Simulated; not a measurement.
Minus the highest occupied eigenvalue (eV) across the periodic table, neutral atoms in their NIST ground configurations, period by period with the f blocks last; some elements are not shown. Method: scalar-relativistic Kohn-Sham, LDA (Slater exchange, Perdew-Wang correlation), spin-polarised, spherical densities, finite nucleus; open shells are filled with parallel spins first (spin-orbit coupling, left out, can overturn this in heavy ions); Fermi nuclear charge, rms radius of each element as measured or else 0.836 A^(1/3) + 0.57 fm; computed with a radial shooting solver on a logarithmic mesh with Libxc functionals.

He 15.518
Li 3.165  Be 5.600  B 4.096  C 6.179  N 8.390  O 7.407  F 10.436  Ne 13.534
Mg 4.782  Al 3.013  Si 4.615  P 6.277  S 6.207  Cl 8.276  Ar 10.385
K 2.627  Ca 3.864  Sc 3.693  Ti 4.304  V 4.433  Cr 3.886  Mn 4.649  Fe 5.049  Co 5.384  Ni 5.683  Cu 5.180  Zn 6.219  Ga 2.959  Ge 4.470  As 5.956  Se 5.901  Br 7.656  Kr 9.390
Rb 2.546  Sr 3.641  Zr 4.146  Nb 3.811  Mo 4.670  Tc 4.527  Ru 4.184  Rh 4.979  Pd 4.309  Ag 4.981  Cd 5.955  In 2.900  Sn 4.238  Sb 5.520  Te 5.503  I 6.962  Xe 8.384
Cs 2.387  Ba 3.347  Lu 2.096  Hf 3.234  Ta 4.334  W 5.081  Re 5.171  Os 5.182  Ir 6.123  Pt 5.920  Au 6.332  Hg 7.122  Tl 2.773  Pb 4.058  Bi 5.267  Po 5.251  At 6.597  Rn 7.893
Fr 2.495  Ra 3.419  Lr 2.145  Rf 2.647  Db 3.594  Sg 4.514  Bh 5.418  Hs 4.277
La 3.392  Ce 3.420  Pr 2.000  Nd 2.705  Pm 3.303  Sm 3.572  Eu 3.599  Gd 3.099  Tb 1.187  Dy 1.728  Ho 2.194  Er 2.597  Tm 2.946  Yb 3.250
Ac 2.536  Th 3.522  Pa 2.788  U 2.798  Np 2.776  Pu 3.034  Am 3.776  Cm 2.606  Bk 2.266  Cf 3.089  Es 3.869  Fm 4.204  Md 4.268  No 4.331

Timing: 105 timed runs behind this took 0.04 to 3.2 s of wall time each (median 0.23 s), on one thread (processor not recorded).
